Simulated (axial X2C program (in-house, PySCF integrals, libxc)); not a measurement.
## Density and ELF of NhO

All values were computed with an axial X2C code built on PySCF integrals. The Hamiltonian is the X2C one with the speed of light multiplied by 100, which is the non-relativistic limit. Basis: Nh dyall-v2z [11s10p9d5f], O dyall-v2z [5s5p1d] (cores contracted in-house); Gaussian nuclei, density fitting, unrestricted open shells. Masses: Nh 286 u (mass number), O 15.995 u.

PBE0, non-relativistic, state M_S = 1/2, Λ = 0 (beyond evenly filled blocks: σα); Nh at z = 0, O at z = 2.184 Å.

The maps cover the half plane through the axis: z from -2.4 to 4.2 Å along the bond, ρ from 0.15 to 2.25 Å away from it.

log10 of the density in e/bohr³:

```
 ρ\z  -2.4  -1.8  -1.2  -0.6   0.0   0.6   1.2   1.8   2.4   3.0   3.6   4.2
0.15  -2.7  -2.0  -1.2   0.1   2.1   0.1  -1.1  -0.3   0.0  -1.2  -2.4  -3.6
0.45  -2.8  -2.1  -1.4  -0.2   0.5  -0.2  -1.2  -0.5  -0.4  -1.4  -2.5  -3.7
0.75  -2.9  -2.2  -1.6  -0.7  -0.2  -0.7  -1.5  -1.0  -0.9  -1.7  -2.7  -3.8
1.05  -3.0  -2.4  -1.8  -1.3  -0.9  -1.3  -1.8  -1.6  -1.5  -2.1  -3.0  -4.0
1.35  -3.2  -2.6  -2.1  -1.7  -1.5  -1.8  -2.1  -2.0  -2.0  -2.5  -3.3  -4.3
1.65  -3.4  -2.9  -2.4  -2.1  -2.0  -2.2  -2.4  -2.5  -2.5  -2.9  -3.6  -4.7
1.95  -3.7  -3.1  -2.7  -2.5  -2.4  -2.5  -2.8  -2.9  -3.0  -3.4  -4.1  -5.1
2.25  -4.0  -3.5  -3.1  -2.8  -2.8  -2.9  -3.2  -3.3  -3.5  -3.9  -4.6  -5.6
```

Electron localisation function (collinear form, no current term, damped to 0 at low density):

```
 ρ\z  -2.4  -1.8  -1.2  -0.6   0.0   0.6   1.2   1.8   2.4   3.0   3.6   4.2
0.15  0.90  0.69  0.33  0.62  0.65  0.63  0.14  0.64  0.18  0.63  0.11  0.01
0.45  0.88  0.71  0.33  0.67  0.33  0.68  0.13  0.83  0.87  0.60  0.10  0.00
0.75  0.83  0.76  0.36  0.48  0.68  0.48  0.13  0.79  0.86  0.53  0.09  0.00
1.05  0.70  0.81  0.42  0.29  0.40  0.25  0.13  0.60  0.72  0.41  0.06  0.00
1.35  0.42  0.82  0.52  0.30  0.25  0.22  0.14  0.38  0.53  0.26  0.03  0.00
1.65  0.14  0.72  0.65  0.38  0.29  0.25  0.14  0.19  0.29  0.12  0.01  0.00
1.95  0.03  0.38  0.67  0.53  0.40  0.32  0.10  0.08  0.11  0.03  0.00  0.00
2.25  0.00  0.08  0.37  0.50  0.44  0.25  0.05  0.02  0.02  0.00  0.00  0.00
```

Axial spin density in 10⁻³ e/bohr³:

```
 ρ\z  -2.4  -1.8  -1.2  -0.6   0.0   0.6   1.2    1.8    2.4   3.0  3.6  4.2
0.15   1.0   4.1   9.8  -0.6   0.1   9.3   9.2  183.9  288.8  30.8  2.1  0.2
0.45   0.8   3.5   8.2  -0.1   0.3   0.6   4.3   38.4   40.3  15.0  1.4  0.1
0.75   0.7   2.6   5.9   1.8   0.4  -1.5   0.4    4.5    4.2   4.5  0.7  0.1
1.05   0.5   1.7   3.7   2.4  -0.3  -1.6  -0.8    0.0    0.1   1.0  0.3  0.0
1.35   0.3   1.0   2.0   1.6  -0.3  -1.2  -0.8   -0.4   -0.2   0.2  0.1  0.0
1.65   0.2   0.5   1.0   0.8  -0.1  -0.6  -0.5   -0.3   -0.1   0.0  0.0  0.0
1.95   0.1   0.2   0.4   0.3  -0.1  -0.3  -0.3   -0.1   -0.1   0.0  0.0  0.0
2.25   0.0   0.1   0.2   0.1   0.0  -0.1  -0.1   -0.1    0.0   0.0  0.0  0.0
```

The state is a single determinant with fixed occupations, the lowest that a limited PBE0 search found. Other states lie close and PBE0, whose exact exchange favours high spin, may order them wrongly; the determinant shown need not be the ground state. The nearest other spin-free determinant of the search, M_S = 1/2, Λ = 1, lies 0.21 eV up at the distance of the search.

A run of the calculation behind this (2 atoms in its input) took 4.8 s on one thread of Intel Xeon at 2.3 GHz. The host was shared with other jobs, which can slow a run.
